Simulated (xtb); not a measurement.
Someone meant to run xtb with GFN2-xTB on HClO, charge +1, doublet, geometry from GFN2-xTB (a state made from the parent by changing its charge; the spin is typed, not shown lowest), atoms displaced at random by about 0.06 Å a coordinate.

The xtb input:
```
$ xtb mol.xyz --gfn 2 --chrg 1 --uhf 1 --opt --alpb beznene --json

# file mol.xyz
3

O     -0.03938660     0.99571090     0.04235711
H     -0.91531538     1.40177130    -0.02562717
Cl     0.00599737    -0.62005244     0.00173323
```

Output, abridged:

```
   ID    Z sym.   atoms
    1    8 O      1
    2    1 H      2
    3   17 Cl     3

           -------------------------------------------------
          |                Calculation Setup                |
           -------------------------------------------------

########################################################################
[ERROR] Program stopped due to fatal error
-2- Could not setup defaults
-1- solv_model_loadInternalParam: solvent: 'beznene' is not parametrized
########################################################################
```

Problem. Diagnose this run.

Solution. The solvent name is misspelt. The program stops before any SCF cycle: `-1- solv_model_loadInternalParam: solvent: 'beznene' is not parametrized`. Mend: a solvent from the ALPB list, or none as in the mended run.
```diff
-$ xtb mol.xyz --gfn 2 --chrg 1 --uhf 1 --opt --alpb beznene --json
+$ xtb mol.xyz --gfn 2 --chrg 1 --uhf 1 --opt --json
```
The mended run converges to -8.47712 Eh.
